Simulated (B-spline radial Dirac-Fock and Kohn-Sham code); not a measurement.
**Auger decay of the N3 hole in Po**

System: atomic polonium, [Xe] 4f14 5d10 6s2 6p4.

Input file task.json (cfg lists n, l and occupation; rrms is the nuclear radius in fm):

```json
{"items": [{
  "Z": 84,
  "q": 0,
  "cfg": [[1, 0, 2], [2, 0, 2], [2, 1, 6], [3, 0, 2], [3, 1, 6], [3, 2, 10], [4, 0, 2], [4, 1, 6], [4, 2, 10], [4, 3, 14], [5, 0, 2], [5, 1, 6], [5, 2, 10], [6, 0, 2], [6, 1, 4]],
  "A": 209,
  "rrms": 5.5628,
  "do": ["binding", "quiet", "decay"],
  "holes": ["K", "L1", "L2", "L3", "M1", "M2", "M3", "M4", "M5", "N1", "N2", "N3", "N4", "N5", "N6", "N7"]
}]}
```

Command: `python xray_run.py task.json out`

These are calculated numbers from a B-spline atomic structure program; the model is independent-particle rates on relativistic LDA orbitals of the hole state (multipoles up to L = 3, Coulomb Auger matrix elements, transition energies from Dirac-Fock). Kinetic energies are configuration averages from the vacuum level; the two-hole energies are estimated from single-hole states.

```csv
transition,kinetic energy (eV),width (meV),share (%)
N3-N5N7,34.05,258,2.8
N3-N5O1,35.83,977,10.4
N3-N5O2,86.44,1030,11.0
N3-N4O3,–,457,4.9
N3-N5O3,–,1250,13.3
N3-N4O5,168.2,213,2.3
N3-N5O4,190.1,934,10.0
N3-N5O5,194.2,1110,11.9
N3-N6O3,–,452,4.8
N3-N7O3,–,551,5.9
```

A dash stands for an energy that rests on an unreliable hole state.

Coster-Kronig rates are the weakest part of this model and often come out 1.5 to 2.5 times too large. The listed channels hold 77 % of the non-radiative rate. Summed by principal shells, of 9.36 eV in all: NNO 85.8 %, NNN 6.2 %, NNP 4.7 %, NOO 3.1 %, NOP 0.3 %.
